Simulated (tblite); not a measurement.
Computed values, GFN2-xTB/tblite, gas phase, harmonic and unscaled. Against measured fundamentals such values can be off by several per cent, at times by over 20. Modes of hydrogen on phosphorus and silicon can be 10 to 20 % off. One conformer each. Thermal functions are those of the rigid rotor and harmonic oscillator, without mixing of conformers.

**Question.** Order these by their ideal-gas entropy at 200 K and 1 bar, highest first (cal/(mol K)).
A. `C=NC1=C(C)CS(=O)(=O)C1`
B. `c1cc(F)ccc1PC[SiH3]`
C. `CN1[SiH2]C(=O)[SiH2][C@H]1[SiH3]`
D. `C#Cc1cpcn1C1CCC1`

**Answer.** B (92.6), C (91.1), D (88.2), A (86.8).

| SMILES | atoms | mass (u) | symmetry number | modes under 300 cm⁻¹ | ZPE (kcal/mol) | S translation (cal/(mol K)) | S rotation | S vibration | S | Cp |
| --- | --- | --- | --- | --- | --- | --- | --- | --- | --- | --- |
| Fc1ccc(PC[SiH3])cc1 | 20 | 172.03 | 1 | 7 | 87.8 | 39.4 | 29.7 | 23.5 | 92.6 | 32.1 |
| CN1[SiH2]C(=O)[SiH2][C@H]1[SiH3] | 19 | 161.01 | 1 | 9 | 78.6 | 39.2 | 28.8 | 23.2 | 91.1 | 35.3 |
| C#Cc1cpcn1C1CCC1 | 21 | 163.06 | 1 | 6 | 103.2 | 39.2 | 29.4 | 19.6 | 88.2 | 29.6 |
| C=NC1=C(C)CS(=O)(=O)C1 | 19 | 159.04 | 1 | 9 | 89.2 | 39.1 | 28.7 | 18.9 | 86.8 | 30.4 |

Entropies and Cp are for 200 K and 1 bar.

Timing: 3 of the runs behind this (GFN2-xTB harmonic vibrations; inputs of 19 to 20 atoms) needed 0.86 to 3.4 s of wall time each, on one thread of various AMD EPYC and Intel Xeon processors. The hosts were shared with other jobs.
